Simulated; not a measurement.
Reactions of CH7GaOSi (`C[SiH](O)[GaH2]`).

Calculated with an electronic-structure code (gas phase, PBE0-D4/def2-TZVP geometries, no zero-point term in ΔE). CCSD(T)/CBS is the MP2 limit (def2-TZVPP, def2-QZVPP) plus CCSD(T) − MP2 in def2-TZVPP, frozen cores. This one scheme is used for every species, atoms too. Functionals use def2-TZVPP. Open shells (•) are unrestricted, without spin–orbit coupling. Spin–orbit coupling would lower the free atoms: a little for C, O, Si; clearly for Ga. Bonds to Br, Ga, Ge are less sure, by a few kJ/mol each and by 10 to 20 or more in all where they break to atoms, as the def2 sets lack core-valence functions. Scalar relativity is left out up to krypton. Each species was taken in one conformer, which may not be the lowest.

| reaction | CCSD(T)/CBS(def2) (kcal/mol) |
| --- | --- |
| `C[SiH](O)[GaH2]` + H₂O → `[OH][GaH2]` + `C[SiH2]O` | -16.1 |
| `C[SiH](O)[GaH2]` → C• + Ga• + 7 H• + O• + Si• | 856.4 |
| `C[SiH](O)[GaH2]` + `C=N` → `C=N[SiH](O)[GaH2]` + CH₄ | -12.8 |
| `C[SiH](O)[GaH2]` + H₂ → `C[SiH2][GaH2]` + H₂O | ? |
| `C[SiH](O)[GaH2]` + SiH₄ → `O[SiH]([SiH3])[GaH2]` + CH₄ | -1.7 |
| `C[SiH](O)[GaH2]` → `[OH][GaH2]` + `C[SiH]` | ? |
| `C[SiH](O)[GaH2]` + `NB1CS1` → `[GaH2][NH]B1CS1` + `C[SiH2]O` | ? |
| `C[SiH](O)[GaH2]` + NH₃ → `C[SiH](N)[GaH2]` + H₂O | 8.9 |
| `C[SiH](O)[GaH2]` + HBr → `C[SiH](O)Br` + `[GaH3]` | -26.1 |
| `C[SiH](O)[GaH2]` + `[OH][GeH2][OH]` → `C[SiH](O)[O][GeH2][OH]` + `[GaH3]` | -33.0 |

Problem. Fill in the missing values. (An estimate is asked.)

Solution. Computed: `C[SiH](O)[GaH2]` + H₂ → `C[SiH2][GaH2]` + H₂O: +14.0 kcal/mol; `C[SiH](O)[GaH2]` → `[OH][GaH2]` + `C[SiH]`: +61.0 kcal/mol; `C[SiH](O)[GaH2]` + `NB1CS1` → `[GaH2][NH]B1CS1` + `C[SiH2]O`: -14.1 kcal/mol.

Largest T1 diagnostic: 0.015, for `[OH][GaH2]`.

Wall-clock times of runs on species here (2 to 14 atoms): PBE0-D4/def2-TZVPP single point (21 runs), 0.05 to 6.5 s each on 2 to 4 threads, plus one NVIDIA H100 GPU for one of the runs; PBE0-D4/def2-TZVP vibrational analysis (20 runs), 0.15 s to 4.6 min each on 2 to 4 threads, plus one NVIDIA H100 GPU for 2 of the runs. They ran on various AMD EPYC and Arm Neoverse processors (where recorded). Some hosts and some GPUs were shared with other jobs. The program was a development build.
